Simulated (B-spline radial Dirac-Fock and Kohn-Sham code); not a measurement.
## Binding energies of Th

System: the Th atom, [Rn] 5f2 6d2 (an excited configuration); nuclear rms radius 5.7848 fm (A = 232).

Input of the calculation (task.json; shells as n, l, electrons):

```json
{"items": [{
  "Z": 90,
  "q": 0,
  "cfg": [[1, 0, 2], [2, 0, 2], [2, 1, 6], [3, 0, 2], [3, 1, 6], [3, 2, 10], [4, 0, 2], [4, 1, 6], [4, 2, 10], [4, 3, 14], [5, 0, 2], [5, 1, 6], [5, 2, 10], [5, 3, 2], [6, 0, 2], [6, 1, 6], [6, 2, 2]],
  "A": 232,
  "rrms": 5.7848,
  "do": ["binding"]
}]}
```

Command: `python xray_run.py task.json out`

These are calculated numbers from a radial B-spline solver; the model is multi-electron Dirac-Fock with separately optimised hole states, Breit and Lamb-shift corrections added in first order. Correlation energy is missing from these numbers. Energies are counted from the vacuum level. Subshells whose hole state is unreliable or did not converge are left out.

All terms are in eV, carry their sign (relaxation lowers the binding energy) and add up to the binding energy; ⟨r⟩ is the mean radius of the orbital in the initial state.

| subshell | −ε (Koopmans) | relaxation | Gaunt | retardation | QED | binding energy | ⟨r⟩ (bohr) |
| --- | --- | --- | --- | --- | --- | --- | --- |
| K (1s) | 110428.3 | -106.51 | -491.78 | 47.31 | -236.83 | 109640.5 | 0.014 |
| L1 (2s) | 20633.7 | -65.53 | -58.97 | 4.52 | -38.61 | 20475.1 | 0.058 |
| L2 (2p1/2) | 19854.1 | -71.16 | -99.82 | 9.73 | -2.61 | 19690.2 | 0.048 |
| L3 (2p3/2) | 16416.9 | -65.53 | -64.00 | 15.03 | -4.90 | 16297.5 | 0.057 |
| M1 (3s) | 5246.7 | -38.89 | -11.48 | 0.86 | -9.09 | 5188.1 | 0.152 |
| M2 (3p1/2) | 4893.8 | -40.41 | -19.58 | 1.58 | -0.88 | 4834.5 | 0.143 |
| M3 (3p3/2) | 4098.0 | -37.30 | -12.09 | 3.00 | -1.31 | 4050.3 | 0.161 |
| M4 (3d3/2) | 3537.9 | -40.90 | -8.71 | 0.84 | 0.64 | 3489.8 | 0.139 |
| M5 (3d5/2) | 3375.9 | -39.86 | -6.07 | 0.92 | 0.23 | 3331.2 | 0.144 |
| N1 (4s) | 1357.7 | -20.00 | -2.56 | 0.19 | -2.39 | 1333.0 | 0.331 |
| N2 (4p1/2) | 1198.7 | -20.12 | -4.48 | 0.35 | -0.18 | 1174.3 | 0.330 |
| N3 (4p3/2) | 991.0 | -18.46 | -2.48 | 0.70 | -0.30 | ? | 0.365 |
| N4 (4d3/2) | 735.5 | -18.66 | -1.36 | 0.11 | 0.18 | 715.8 | 0.363 |
| N5 (4d5/2) | 696.8 | -18.16 | -0.74 | 0.13 | 0.09 | 678.1 | 0.374 |
| N6 (4f5/2) | 360.3 | -18.82 | 0.14 | -0.09 | 0.16 | 341.7 | 0.367 |
| N7 (4f7/2) | 350.6 | -18.55 | 0.42 | -0.09 | 0.12 | 332.5 | 0.372 |
| O1 (5s) | 306.6 | -10.20 | -0.53 | 0.03 | -0.57 | 295.4 | 0.703 |
| O2 (5p1/2) | 243.7 | -9.87 | -0.90 | 0.06 | -0.03 | 233.0 | 0.734 |
| O3 (5p3/2) | 196.4 | -9.03 | -0.44 | 0.14 | -0.05 | 187.0 | 0.810 |
| O4 (5d3/2) | 101.1 | -8.10 | -0.14 | 0.00 | 0.04 | 92.91 | 0.919 |
| O5 (5d5/2) | 93.95 | -7.80 | -0.03 | 0.01 | 0.02 | 86.15 | 0.947 |
| P1 (6s) | 50.24 | -4.24 | -0.12 | 0.01 | -0.11 | 45.77 | 1.597 |
| P2 (6p1/2) | 30.78 | -3.65 | -0.16 | 0.01 | -0.01 | 26.98 | 1.783 |
| P3 (6p3/2) | 22.80 | -2.98 | -0.08 | 0.02 | -0.01 | 19.75 | 2.020 |
| P4,5 (6d) | 3.43 | -0.81 | -0.02 | 0.00 | 0.00 | 2.59 | 4.086 |

Question: Which binding energy belongs in the row of N3 (4p3/2)?

Answer: 970.5 eV, the sum of the terms in that row (to rounding).

For the deepest level, K (1s), the Breit terms make up -0.405 % of the binding energy, QED -0.216 % and orbital relaxation -0.097 %.

Spin-orbit splittings: 2p 3392.7 eV, 3p 784.1 eV, 3d 158.7 eV, 4p 203.8 eV, 4d 37.68 eV, 4f 9.24 eV, 5p 45.98 eV, 5d 6.76 eV.
